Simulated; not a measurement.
Polarisabilities and homonuclear dispersion coefficients (atomic units). Method: non-relativistic Kohn-Sham, LB94 model potential, spin-polarised, spherical densities, point nucleus; open shells are filled with parallel spins first; computed with a radial shooting solver on a logarithmic mesh with Libxc functionals. Response by self-consistent Sternheimer equations with the Hartree and adiabatic LDA kernel. For heavy and open-shell atoms this level of theory can miss by tens of per cent. "Uncoupled" leaves out the induced potential. Quadrupole and octupole values are given only where no p, d or f shell is open. The Sternheimer factor gamma scales a distant field gradient at the nucleus by 1 - gamma.

species      configuration  alpha1 (bohr^3)  alpha1, uncoupled  alpha2 (bohr^5)  alpha3 (bohr^7)      C6     C8  Sternheimer gamma  recommended alpha1
Ga       [Ar] 3d10 4s2 4p1            42.90              60.83                -                -   323.8      -                  -            50 +/- 3
Ga+          [Ar] 3d10 4s2            15.24              26.92            61.98            464.1   71.72   1748              -6.82                   -
Ga2+         [Ar] 3d10 4s1            8.370              11.41            21.02            115.5   24.38  386.0              -7.90                   -
Ga3+             [Ar] 3d10            1.336              1.643            2.592            6.684   2.977  24.00              -8.77                   -
Ga4+              [Ar] 3d9           0.8665              1.049                -                -   1.689      -                  -                   -
Ga5+              [Ar] 3d8           0.6110             0.7383                -                -   1.050      -                  -                   -
Ga6+              [Ar] 3d7           0.4610             0.5630                -                -  0.7006      -                  -                   -

Recommended values: Schwerdtfeger and Nagle, table of static dipole polarisabilities (2023 update), measured or computed.

Cost: 7 timed runs behind this took 0.71 to 4.7 s of wall time each (median 0.72 s), on one thread (processor not recorded).
